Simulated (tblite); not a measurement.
C26H38S2 (nanocrystal C surface) at step 0 of a GFN2-xTB optimisation (tblite, gas phase), coordinates in Å:

```
  1 C     0.5629   -0.4339   -0.2905
  2 C     0.4697   -0.4286   -1.8177
  3 C     0.5412   -1.8677   -2.3222
  4 C     1.8038   -2.5454   -1.8437
  5 C     1.8762   -3.9882   -2.3318
  6 C     1.8946   -4.0017   -3.8620
  7 C    -0.7522   -2.6205   -0.3385
  8 C    -0.6847   -2.6430   -1.8564
  9 C    -0.6066   -4.0872   -2.3547
 10 C    -0.6080   -4.1027   -3.8771
 11 C     0.6559   -4.7501   -1.8296
 12 C     0.6755   -4.7384   -4.4026
 13 C    -0.4767    0.4309    1.8154
 14 C    -0.5562    0.4305    0.2858
 15 C     0.4300   -1.8504    0.2333
 16 C    -0.4345    1.8551   -0.2272
 17 C    -0.6780    4.7373    4.4031
 18 C    -0.6595    4.7445    1.8261
 19 C     0.6042    4.1027    3.8808
 20 C     0.6117    4.0850    2.3566
 21 C     0.6854    2.6485    1.8590
 22 C     0.7510    2.6227    0.3346
 23 C    -1.8949    4.0048    3.8656
 24 C    -1.8818    3.9817    2.3333
 25 C    -1.8044    2.5514    1.8380
 26 C    -0.5425    1.8635    2.3253
 27 S    -1.9685    2.7665    0.0489
 28 S     1.9682   -2.7646   -0.0488
 29 H     1.5053   -0.0266    0.0082
 30 H     1.2911    0.1326   -2.2130
 31 H    -0.4460    0.0207   -2.1199
 32 H     0.5412   -1.8433   -3.3955
 33 H     2.6890   -1.9911   -2.0585
 34 H     2.7707   -4.4528   -1.9583
 35 H     1.8993   -2.9912   -4.2280
 36 H     2.7898   -4.4892   -4.2016
 37 H    -1.6656   -2.1508   -0.0305
 38 H    -0.7420   -3.6248    0.0356
 39 H    -1.5701   -2.1887   -2.2550
 40 H    -1.4686   -4.6234   -1.9977
 41 H    -0.6839   -3.1004   -4.2437
 42 H    -1.4422   -4.6699   -4.2259
 43 H     0.6558   -4.7352   -0.7590
 44 H     0.7033   -5.7677   -2.1617
 45 H     0.6806   -4.6843   -5.4715
 46 H     0.7152   -5.7654   -4.1129
 47 H     0.4516   -0.0210    2.1178
 48 H    -1.2907   -0.1306    2.2183
 49 H    -1.5035    0.0264   -0.0104
 50 H     0.4562   -1.8906    1.3046
 51 H    -0.4556    1.8830   -1.2999
 52 H    -0.7109    5.7673    4.1088
 53 H    -0.6851    4.6846    5.4736
 54 H    -0.7045    5.7646    2.1565
 55 H    -0.6506    4.7343    0.7565
 56 H     1.4472    4.6663    4.2298
 57 H     0.6900    3.0914    4.2452
 58 H     1.4661    4.6334    1.9978
 59 H     1.5709    2.1831    2.2585
 60 H     0.7416    3.6283   -0.0396
 61 H     1.6606    2.1508    0.0275
 62 H    -2.7858    4.4901    4.1964
 63 H    -1.8968    2.9927    4.2251
 64 H    -2.7692    4.4540    1.9627
 65 H    -2.6847    1.9935    2.0582
 66 H    -0.5484    1.8454    3.3966
```

Question: What are the forces on the atoms (eV/Å)?

Answer: 
```
  1 C    -0.91   -0.16   -0.38
  2 C     0.52   -0.93    0.46
  3 C    -0.09    0.38    0.72
  4 C     0.18   -1.19    0.27
  5 C    -0.46    0.23   -0.96
  6 C    -0.24   -0.55    0.07
  7 C     0.41    0.61    0.05
  8 C     0.51   -0.47    0.21
  9 C     0.30    0.28   -0.15
 10 C     0.60   -0.55    0.07
 11 C     0.07    0.42   -0.15
 12 C    -0.02    0.78   -0.07
 13 C     0.04    0.69   -0.38
 14 C     0.65    0.32    0.54
 15 C     0.17   -0.46    0.45
 16 C    -0.05    0.27   -0.64
 17 C     0.11   -0.59    0.12
 18 C     0.06   -0.37    0.33
 19 C    -0.31    0.32   -0.03
 20 C    -0.56   -0.06    0.16
 21 C    -0.41    0.10   -0.29
 22 C    -0.47   -0.51    0.19
 23 C     0.34    0.34   -0.30
 24 C     0.73    0.06    0.96
 25 C    -0.12    0.87   -0.07
 26 C     0.07   -0.01   -0.95
 27 S     0.05   -0.59   -0.37
 28 S    -0.10    0.61    0.30
 29 H     0.68    0.15    0.36
 30 H     0.46    0.41   -0.43
 31 H    -0.73    0.23   -0.43
 32 H     0.16    0.10   -0.53
 33 H     0.63    0.47   -0.81
 34 H     0.49   -0.19    0.33
 35 H     0.12    0.36   -0.35
 36 H     0.46   -0.23   -0.31
 37 H    -0.52    0.24    0.36
 38 H    -0.09   -0.42    0.44
 39 H    -0.56    0.35   -0.39
 40 H    -0.48   -0.28    0.32
 41 H    -0.20    0.49   -0.45
 42 H    -0.66   -0.34   -0.40
 43 H     0.07   -0.21    0.60
 44 H     0.03   -0.58    0.06
 45 H     0.00   -0.03   -0.79
 46 H     0.03   -0.70   -0.01
 47 H     0.38   -0.08    0.35
 48 H    -0.53   -0.46    0.41
 49 H    -0.59   -0.14   -0.37
 50 H    -0.64    0.26    0.74
 51 H     0.62   -0.20   -0.74
 52 H    -0.04    0.58    0.06
 53 H     0.00    0.05    0.73
 54 H    -0.04    0.52   -0.06
 55 H    -0.11    0.17   -0.61
 56 H     0.49    0.28    0.36
 57 H     0.13   -0.22    0.38
 58 H     0.47    0.23   -0.29
 59 H     0.45   -0.26    0.30
 60 H     0.09    0.38   -0.42
 61 H     0.59   -0.28   -0.38
 62 H    -0.66    0.33    0.42
 63 H    -0.15   -0.38    0.41
 64 H    -0.61    0.22   -0.38
 65 H    -0.70   -0.52    0.80
 66 H    -0.14   -0.13    0.58
```

The GFN2-xTB geometry optimisation behind this (66 atoms in its input) took 3 s of wall time on 2 threads of Arm Neoverse N1, with a peak memory of 0.16 GiB. The host was shared with other jobs.
